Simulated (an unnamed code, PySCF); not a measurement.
C2H3BCl2FN, singlet, geometry from GFN2-xTB, with bond 2-1 at 1.4 times its length. Base run: CASSCF(6,5)/STO-3G run with PySCF.

PySCF was given this input:
```python
from pyscf import gto, scf, mcscf
import numpy

mol = gto.M(
    atom='''
B    -0.13841066   -0.07640765    0.77065541
F    -0.39956988    0.91601690    2.34748703
Cl    1.40529043   -1.06485352    0.76470873
Cl   -1.61990646   -1.01097017    0.22988858
C     0.52847452    1.73176430   -2.79208491
C     0.28487835    1.27654577   -1.47621030
N     0.08706148    0.91349783   -0.40432327
H    -0.35411500    1.54784128   -3.40633945
H     1.37933377    1.18730327   -3.20480947
H     0.75033595    2.79934766   -2.78292133
''',
    basis='sto-3g',
    verbose=4,
)

mf = scf.RHF(mol)
mf.kernel()
mc = mcscf.CASSCF(mf, 5, 6)
mc.fix_spin_(ss=0.0)
mc.kernel()
occ = numpy.linalg.eigvalsh(mc.fcisolver.make_rdm1(mc.ci, mc.ncas, mc.nelecas))[::-1]
ss = mc.fcisolver.spin_square(mc.ci, mc.ncas, mc.nelecas)[0]
print('natural occupations', occ.round(4), ' <S^2>', round(ss, 4))
```

Programs used: unnamed code, PySCF; a row that names a program was run with it.

Each row names what was changed in the base input (with any setting that the change needs).

```json
[
 {"change": "base", "ΔE vs base (kcal/mol)": "0.000", "natural occupations": "2.00 1.98 1.86 0.14 0.02", "<S^2> of the state": "0.00", "outcome": "converged"},
 {"change": "start = MP2 natural orbitals", "ΔE vs base (kcal/mol)": "-11.57", "natural occupations": "2.00 1.93 1.93 0.07 0.07", "<S^2> of the state": "0.00", "outcome": "converged"},
 {"change": "orbitals = fixed (CASCI)", "ΔE vs base (kcal/mol)": "45.24", "natural occupations": "2.00 2.00 2.00 0.00 0.00", "<S^2> of the state": "0.00", "outcome": "converged"},
 {"change": "state_average = 2 states", "ΔE vs base (kcal/mol)": "-", "natural occupations": "-", "<S^2> of the state": "-", "outcome": "not converged"},
 {"change": "active space = 6 electrons, 6 orbitals", "ΔE vs base (kcal/mol)": "[?]", "natural occupations": "[?]", "<S^2> of the state": "0.00", "outcome": "converged"},
 {"change": "conv_tol = 1e-5", "ΔE vs base (kcal/mol)": "0.000", "natural occupations": "2.00 1.98 1.86 0.14 0.02", "<S^2> of the state": "0.00", "outcome": "converged"},
 {"change": "active space = 4 electrons, 3 orbitals", "ΔE vs base (kcal/mol)": "8.24", "natural occupations": "2.00 1.86 0.14", "<S^2> of the state": "0.00", "outcome": "converged"},
 {"change": "correction = SC-NEVPT2", "ΔE vs base (kcal/mol)": "[?]", "natural occupations": "2.00 1.98 1.86 0.14 0.02", "<S^2> of the state": "0.00", "outcome": "converged"},
 {"change": "solver = newton", "ΔE vs base (kcal/mol)": "-12.23", "natural occupations": "2.00 1.93 1.86 0.14 0.07", "<S^2> of the state": "0.00", "outcome": "converged"},
 {"change": "code = unnamed", "ΔE vs base (kcal/mol)": "-12.22", "natural occupations": "-", "<S^2> of the state": "-", "outcome": "converged"},
 {"change": "orbitals = fixed (CASCI); correction = SC-NEVPT2", "ΔE vs base (kcal/mol)": "[?]", "natural occupations": "2.00 2.00 2.00 0.00 0.00", "<S^2> of the state": "0.00", "outcome": "converged"}
]
```

Question: What belongs in the gaps?

Answer: 
- active space = 6 electrons, 6 orbitals, ΔE vs base (kcal/mol): -8.24
- active space = 6 electrons, 6 orbitals, natural occupations: 1.98 1.98 1.86 0.14 0.02 0.02
- correction = SC-NEVPT2, ΔE vs base (kcal/mol): -145.8
- orbitals = fixed (CASCI); correction = SC-NEVPT2, ΔE vs base (kcal/mol): -121.9

Active orbitals are taken around the Fermi level unless the row says otherwise; CASSCF can end in different local minima, and two programs can end on different orbitals. State-averaged rows give the lowest state.
